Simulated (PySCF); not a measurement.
At⁵¹⁺: ionisation energy

At⁵¹⁺ [Ar] 3d10 4s2 4p4 [4p1/2^2 4p3/2^2, M_J = 2] → At⁵²⁺ [Ar] 3d10 4s2 4p3 [4p1/2^2 4p3/2^1, M_J = 3/2], as a difference of total energies. All numbers are calculated (PySCF 2.14, the two-component X2C-1e Hamiltonian, in an even-tempered Gaussian basis (16 s from 7.7 bohr⁻², ratio 2.8; 14 p from 10 bohr⁻², ratio 2.8; 8 d from 18 bohr⁻², ratio 2.8; 4 f from 44 bohr⁻², ratio 3)). Correlated levels: [Ne] frozen; the 78 highest virtual spinors dropped. "Screened" scales the spin-orbit matrix elements by Boettger's factors to mimic the two-electron term; Breit and QED terms are absent.

```csv
method,ionisation energy (eV)
GHF (spin-free),3016.0
GMP2 (spin-free),3017.5
GHF (screened spin-orbit),2969.7
GMP2 (screened spin-orbit),2970.6
```

Breit and QED terms and the two-electron picture change are absent.

The spin-free rows relax to the high-spin LS determinant and lack the spin-orbit shift.

The labels give the starting determinants; with spin-orbit coupling the two ends relaxed to ⟨J²⟩ = 6.00, ⟨L²⟩ = 3.37, ⟨S²⟩ = 1.48 and ⟨J²⟩ = 3.75, ⟨L²⟩ = 2.66, ⟨S²⟩ = 1.56.

For comparison: 2977 ± 4 eV (theoretical estimate listed by NIST; NIST Atomic Spectra Database, ionization energies).
